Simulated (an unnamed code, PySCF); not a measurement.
Gas-phase reaction R1 → P1, each structure at its B3LYP-D3(BJ)/def2-TZVP stationary point, reached from a drawn start; harmonic modes at that level show minima.
R1, H8O2SiSn (SMILES O.[SiH3][O][SnH3]) (charge 0, multiplicity 1, Z-matrix in Å and degrees):
```
O
Si 1 1.6373
H 2 1.4816 1 108.27
H 2 1.4854 3 109.04 1 121.41
H 2 1.4857 3 108.98 4 117.44
Sn 1 2.0052 2 133.06 3 179.91
H 6 1.6980 1 106.71 2 -112.35
H 6 1.7007 7 116.23 1 117.87
H 6 1.7166 7 112.19 8 130.08
H 1 1.9347 2 133.60 3 10.17
O 10 0.9718 1 140.26 2 172.43
H 11 0.9622 10 105.85 1 117.34
```
P1, H8O2SiSn (SMILES O[SiH3].[OH][SnH3]) (charge 0, multiplicity 1):
```csv
atom,x (Å),y (Å),z (Å)
O,0.0910,-1.5535,0.6554
Sn,-1.8631,-1.1385,0.4401
H,0.3045,-2.4914,0.6411
H,-1.9351,0.5056,0.8557
H,-2.6798,-2.1622,1.5417
H,-2.2862,-1.4789,-1.1775
Si,1.5160,1.7568,-0.4812
O,0.9329,0.3425,-1.0766
H,1.5182,2.7250,-1.5994
H,2.8971,1.6206,0.0489
H,0.6650,2.2893,0.6160
H,0.8394,-0.4154,-0.4642
```

P less R. No zero-point or thermal terms; no spin–orbit coupling. One arrangement of each flexible species, with no search for the lowest. No counterpoise correction.

Correlated levels freeze the cores. In cc and def2 sets filled d and f shells under p-block atoms count as core.

The values were computed with the unnamed code; PySCF for the D3/D4 terms. No computed number here is a measurement. Elements past Kr take the def2 small-core potentials, without spin–orbit coupling.

PBE/def2-TZVPPD gives 64.4 meV for the reaction energy.

Problem. Predict the shift from PBE, with its sign, for: PBE-D3(BJ)/def2-TZVPPD, r2SCAN/def2-TZVPPD, PBE0/def2-TZVPPD, wB97M-V/def2-TZVPPD, B2PLYP/def2-TZVPPD, MP2/def2-QZVPPD, CCSD(T)/def2-TZVPPD.

Solution. PBE-D3(BJ)/def2-TZVPPD 14.8; r2SCAN/def2-TZVPPD 48.1; PBE0/def2-TZVPPD 29.5; wB97M-V/def2-TZVPPD 73.0; B2PLYP/def2-TZVPPD 47.0; MP2/def2-QZVPPD 100.4; CCSD(T)/def2-TZVPPD 98.2 meV. 7 of 7 lie above PBE; the widest gap is to MP2/def2-QZVPPD.
